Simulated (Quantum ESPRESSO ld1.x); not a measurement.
Problem. Excited configurations of No52+: one electron is placed in a higher orbital outside [Kr] 4d10 4f3. The ground configuration is [Kr] 4d10 4f4. Method: scalar-relativistic Kohn-Sham, LDA (Slater exchange, Perdew-Zunger correlation), spin-unpolarised, spherical densities, point nucleus; computed with ld1.x of Quantum ESPRESSO 7.5. Excitation = E - E(ground); binding = E(ion) - E, where the ion is the core of charge +53; n* = 53/sqrt(2 binding) in atomic units. These energies are relativistic, and a one-electron ion of charge +53 with no core already has n* below n in this formula (scalar-relativistic equation, point nucleus: 5s 4.934, 5p 4.961, 5d 4.981, 5f 4.990, 6s 5.932, 6d 5.979, 6f 5.988, 7p 6.958, 7f 6.987). The quantum defect is therefore taken as that value minus n*, so that it holds no relativistic shift of the bare ion.

outer orbital  excitation (eV)  binding (eV)     n*  quantum defect  eigenvalue (eV)  <r> (bohr)
5s                      525.82        2395.3  3.994           0.939          -2372.5      0.4571
5p                      770.62        2150.5  4.216           0.746          -2129.8      0.4909
5d                      978.67        1942.5  4.436           0.546          -1922.2      0.5073
5f                      1162.3        1758.8  4.662           0.328          -1737.5      0.5030
6s                      1396.5        1524.6  5.007           0.925          -1511.6      0.7138
6d                      1634.2        1287.0  5.449           0.530          -1275.1      0.7901
6f                      1731.6        1189.5  5.668           0.320          -1177.4      0.7985
7f                      2061.9        859.19  6.669           0.317          -851.07       1.148

Estimate the row for 7p.

Solution. excitation (eV) 1937.5; binding (eV) 983.61; n* 6.233; quantum defect 0.725; eigenvalue (eV) -975.38; <r> (bohr) 1.085. The Delta-SCF ionisation energy is 2921.1 eV (NIST Atomic Spectra Database: 2860 eV, theoretical). Self-interaction in the functional shifts the binding energies and quantum defects, so they are the method's values and not measured ones. Spin polarisation and multiplet splitting are left out, so open shells lie too high by an amount that depends on their filling. Spin-orbit splitting is averaged out at the scalar-relativistic level.

Beside tabulated values, note that spin-unpolarised runs miss the spin-polarisation part of the exchange energy of open shells, and scalar-relativistic runs lack spin-orbit coupling.

Cost: 11 timed runs behind this took 1.3 to 1.7 s of wall time each (median 1.5 s), on one thread (processor not recorded).
